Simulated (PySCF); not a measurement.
NO, charge -1, singlet, geometry from GFN2-xTB (a state made from the parent by changing its charge); CISD/aug-cc-pVDZ run with PySCF.

Input for PySCF:
```python
from pyscf import gto, scf, ci

mol = gto.M(
    atom='''
N    -0.00000000   -0.00000000   -0.69049269
O     0.00000000    0.00000000    0.60418110
''',
    basis='aug-cc-pvdz',
    charge=-1,
    verbose=5,
)

mf = scf.RHF(mol)
mf.kernel()

myci = ci.CISD(mf)
myci.kernel()
print('E(CISD) = %.10f' % myci.e_tot)
```

Output, abridged:

```
PySCF version 2.14.0

[INPUT] verbose = 5
[INPUT] max_memory = 4000
[INPUT] num. atoms = 2
[INPUT] num. electrons = 16
[INPUT] charge = -1
[INPUT] spin (= nelec alpha-beta = 2S) = 0
[INPUT] symmetry False subgroup None
[INPUT] Mole.unit = angstrom
[INPUT] Symbol           X                Y                Z      unit          X                Y                Z       unit  Magmom
[...]
[INPUT] ---------------- BASIS SET ----------------
[INPUT] l, kappa, [nprim/nctr], expnt,             c_1 c_2 ...
[INPUT] N
[...]
                                1357              0.005389 -0.001208
                                309.3             0.027406 -0.005992
                                87.73             0.103207 -0.024544
                                28.56             0.278723 -0.067459
                                10.21             0.44854 -0.158078
                                3.838             0.278238 -0.121831
                                0.7466            0.01544 0.549003
[...]
                                2.917             0.217169
                                0.7973            0.510319
[...]
[INPUT] O
[...]
                                1759              0.00547 -0.001263
                                400.8             0.027837 -0.006267
                                113.7             0.1048 -0.025716
                                37.03             0.283062 -0.070924
                                13.27             0.448719 -0.165411
                                5.025             0.270952 -0.116955
                                1.013             0.015458 0.557368
[...]
                                3.854             0.228913
                                1.046             0.508728
[...]
nuclear repulsion = 22.8891046072077
number of shells = 16
number of NR pGTOs = 70
number of NR cGTOs = 46
basis = aug-cc-pvdz
ecp = {}

******** <class 'pyscf.scf.hf.RHF'> ********
method = RHF
initial guess = minao
damping factor = 0
level_shift factor = 0
DIIS = <class 'pyscf.scf.diis.CDIIS'>
diis_start_cycle = 1
diis_space = 8
diis_damp = 0
SCF conv_tol = 1e-09
SCF conv_tol_grad = None
SCF max_cycles = 50
direct_scf = True
direct_scf_tol = 1e-13
Set gradient conv threshold to 3.16228e-05
Initial guess from minao.
E1 = -222.72621194276522  E2 = 70.9435742192327  Ecoul = 85.17757921609183  Exc = -14.234004996859127
init E= -128.893533116325
cond(S) = 2646.8495611948406

WARN: HOMO -0.0903903462734201 == LUMO -0.0903903462734155

  mo_energy =
[-20.73438351 -15.57130067  -1.63447179  -0.89013094  -0.5118428
  -0.5118428   -0.46839792  -0.09039035  -0.09039035   0.09857583
   0.14246521   0.1674397    0.1674397    0.22200807   0.23651531
   0.23651531   0.35841789   0.4391507    0.65751103   0.65751103
   0.80959588   0.80959588   0.85848996   0.97539608   1.05700226
   1.05700226   1.12532699   1.12532699   1.18819151   1.18819151
   1.22065258   1.56903297   1.61080213   1.61080213   2.01518127
   2.47124924   2.47124924   2.50136226   2.50136226   2.71616026
   3.2386196    3.50356812   3.50356812   3.71928565   3.71928565
   3.8871602 ]
E1 = -228.60097734329355  E2 = 76.57964490838481  Ecoul = 91.59436135886688  Exc = -15.01471645048207
cycle= 1 E= -129.132227827701  delta_E= -0.239  |g|= 0.468  |ddm|= 1.78
[...]
  mo_energy =
[-2.00311793e+01 -1.54448837e+01 -1.04810884e+00 -5.69379534e-01
 -2.62320753e-01 -2.39282158e-01 -1.76588352e-01  1.21215836e-02
  2.89233191e-01  3.15156401e-01  3.27894415e-01  3.58725423e-01
  4.05806669e-01  4.36917147e-01  4.60396969e-01  4.89802626e-01
  6.45330347e-01  8.42287848e-01  9.27810942e-01  9.28125313e-01
  1.07756476e+00  1.08596130e+00  1.14029828e+00  1.24770712e+00
  1.38570048e+00  1.38868747e+00  1.40762176e+00  1.40820977e+00
  1.56249829e+00  1.56522688e+00  1.58695037e+00  1.94427865e+00
  2.01851359e+00  2.02236916e+00  2.34139704e+00  2.73400946e+00
  2.73445568e+00  2.77792146e+00  2.80540586e+00  3.04034823e+00
[...]
   3.57022918   3.8823052    3.88232353   4.07969797   4.09767933
   4.25052256]
E1 = -227.5628025723127  E2 = 75.49296872641688  Ecoul = 90.35804324810215  Exc = -14.865074521685273
cycle= 9 E= -129.180729238688  delta_E= -7.42e-09  |g|= 3.06e-05  |ddm|= 0.000224
[...]
  mo_energy =
[-20.32519908 -15.3576309   -1.12163651  -0.60216652  -0.31762054
  -0.29106658  -0.24087951  -0.03223981   0.28107658   0.3119048
   0.33870545   0.36418436   0.40394834   0.42652687   0.44133806
   0.47296935   0.62136991   0.81638575   0.9291362    0.92939955
   1.08150576   1.09066227   1.13548492   1.24631537   1.3616629
   1.362641     1.3981829    1.40668838   1.49646008   1.50266014
   1.54416277   1.88219173   1.94126241   1.94355652   2.31787854
   2.76126403   2.76166922   2.78884101   2.81459734   3.03355151
   3.57023341   3.88231544   3.88233378   4.07970643   4.09768675
   4.2505294 ]
E1 = -227.56278170575825  E2 = 75.49294785883842  Ecoul = 90.35802257857196  Exc = -14.865074719733542
cycle= 10 E= -129.180729239712  delta_E= -1.02e-09  |g|= 6.42e-06  |ddm|= 0.000117
[...]
  mo_energy =
[-20.32519946 -15.35763249  -1.12163649  -0.60216677  -0.31762003
  -0.29106736  -0.24088069  -0.03223962   0.28107678   0.31190433
   0.33870521   0.36418397   0.40394871   0.42652701   0.44133868
   0.47296894   0.62137018   0.8163857    0.92913586   0.92939922
   1.08150532   1.09066196   1.13548447   1.24631499   1.36166318
   1.36264127   1.39818228   1.40668783   1.49646071   1.50266043
   1.54416259   1.88219181   1.94126212   1.94355711   2.31787828
   2.76126288   2.76166808   2.78884018   2.81459665   3.03355085
   3.57023344   3.88231608   3.88233442   4.07970685   4.09768701
   4.25052959]
E1 = -227.56279011929195  E2 = 75.49295627231258  Ecoul = 90.35803271758019  Exc = -14.865076445267604
cycle= 11 E= -129.180729239772  delta_E= -5.95e-11  |g|= 1.67e-06  |ddm|= 2.86e-05
[...]
  mo_energy =
[-20.32519817 -15.35763196  -1.12163601  -0.60216634  -0.31761958
  -0.29106696  -0.24088028  -0.03223949   0.28107687   0.31190438
   0.33870518   0.36418388   0.40394891   0.42652712   0.44133884
   0.47296916   0.62137035   0.816386     0.92913592   0.92939928
   1.08150538   1.09066202   1.13548462   1.24631515   1.36166344
   1.36264153   1.39818237   1.40668805   1.49646114   1.50266086
   1.54416298   1.88219225   1.94126248   1.94355749   2.31787855
   2.76126301   2.76166821   2.78884038   2.81459687   3.03355114
   3.57023382   3.8823167    3.88233504   4.07970745   4.0976876
   4.25053019]
E1 = -227.5627885805481  E2 = 75.49295473356574  Ecoul = 90.35803104540827  Exc = -14.865076311842529
Extra cycle  E= -129.180729239775  delta_E= -3.01e-12  |g|= 1.02e-06  |ddm|= 3.84e-06
converged SCF energy = -129.180729239775

******** <class 'pyscf.ci.cisd.RCISD'> ********
CISD nocc = 8, nmo = 46
max_cycle = 50
direct = 0
conv_tol = 1e-09
max_cycle = 50
max_space = 12
lindep = 0
nroots = 1
Init t2, MP2 energy = -0.379842286381107
davidson 0 1  |r|= 1.36  e= [0.17080857]  max|de|= 0.171  lindep= 0.581
davidson 1 2  |r|= 0.633  e= [-0.19868273]  max|de|= -0.369  lindep= 0.858
davidson 2 3  |r|= 0.259  e= [-0.32586376]  max|de|= -0.127  lindep= 0.865
davidson 3 4  |r|= 0.0588  e= [-0.35044687]  max|de|= -0.0246  lindep= 0.974
davidson 4 5  |r|= 0.0191  e= [-0.35171074]  max|de|= -0.00126  lindep= 0.954
davidson 5 6  |r|= 0.00543  e= [-0.35186051]  max|de|= -0.00015  lindep= 0.952
davidson 6 7  |r|= 0.0019  e= [-0.35187419]  max|de|= -1.37e-05  lindep= 0.932
davidson 7 8  |r|= 0.00066  e= [-0.35187585]  max|de|= -1.66e-06  lindep= 0.944
davidson 8 9  |r|= 0.000273  e= [-0.35187608]  max|de|= -2.31e-07  lindep= 0.931
davidson 9 10  |r|= 0.000126  e= [-0.35187613]  max|de|= -4.58e-08  lindep= 0.946
davidson 10 11  |r|= 5.03e-05  e= [-0.35187614]  max|de|= -7.75e-09  lindep= 0.958
[...]
converged 11 12  |r|= 1.52e-05  e= [-0.35187614]  max|de|= -9.81e-10
RCISD converged
E(RCISD) = -129.5326053759437  E_corr = -0.3518761361690355
E(CISD) = -129.5326053759
```
